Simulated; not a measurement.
Species: the protactinium ion Pa3.5+. Configuration: [Rn] 5f0.5 6d1 (fractional occupations, a model configuration).

Method: scalar-relativistic Kohn-Sham, PBE, spin-unpolarised, spherical densities, finite nucleus; Fermi nuclear charge, rms radius 5.6995 fm; computed with a radial shooting solver on a logarithmic mesh with Libxc functionals.

Energy parts (eV):
part                       energy
total                  -739838.39
kinetic                 865144.21
electron-nucleus      -1865385.83
Hartree                 272955.89
exchange-correlation    -12552.66

Orbitals (lengths in bohr, moments of r in powers of bohr; r(max) is where P^2 peaks; r(90%) holds 90 % of the orbital's charge):
orbital,occ.,eigenvalue (eV),r(max),<r>,r(90%)
1s,2,-112923.5,0.008291,0.01388,0.0257
2s,2,-21056.97,0.04913,0.05827,0.0910
2p,6,-17576.90,0.04184,0.05413,0.0885
3s,2,-5323.162,0.1390,0.1503,0.221
3p,6,-4353.712,0.1414,0.1543,0.231
3d,10,-3495.341,0.1156,0.1403,0.217
4s,2,-1372.723,0.3097,0.3260,0.466
4p,6,-1055.672,0.3304,0.3506,0.506
4d,10,-730.7514,0.3337,0.3642,0.539
4f,14,-384.6367,0.2907,0.3621,0.562
5s,2,-329.6247,0.6463,0.6816,0.962
5p,6,-232.1377,0.7174,0.7663,1.09
5d,10,-127.8325,0.8131,0.9006,1.31
6s,2,-77.6150,1.369,1.475,2.08
6p,6,-52.8491,1.612,1.765,2.51
5f,0.5,-34.5278,1.075,1.374,2.16
6d,1,-28.4134,2.130,2.416,3.51

The highest occupied level is 6d at -28.413 eV. Summed over all electrons, <r^2> = 52.81 bohr^2, which gives a Langevin (diamagnetic) susceptibility term of -41.8 x 10^-6 cm^3/mol. The electron density at the nucleus is 6.298e+06 e/bohr^3 (large components only).

Timing: the calculation behind this took 0.17 s of wall time on one thread (processor not recorded).
